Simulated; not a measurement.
The gradient vanishes at this geometry of CaF2 (charge +1), reached from a start meant as [CaF2]+, here in pieces CaF + F (point group C∞v).

```xyz
3

Ca     0.2490    -1.4815     1.3019
F     -0.2619     1.5587    -1.3698
F      0.0130    -0.0773     0.0679
```
Charge +1, spin multiplicity 2.

Task: Minimum or saddle, according to PBE/def2-TZVP, unrestricted?

Result: Saddle of order 2, 53i, 53i cm⁻¹. Modes (cm⁻¹): 53i, 53i, 149, 668. The lowest imaginary mode moves mainly F3, F2. Stepping along it and relaxing lowers the energy by 29.7 kcal/mol: it rearranges (formed Ca1–F2), and the point group is then C2v (minimum). At the final point <S²> = 0.75. At the first point: Which piece holds the charge and spin is not read from the run.
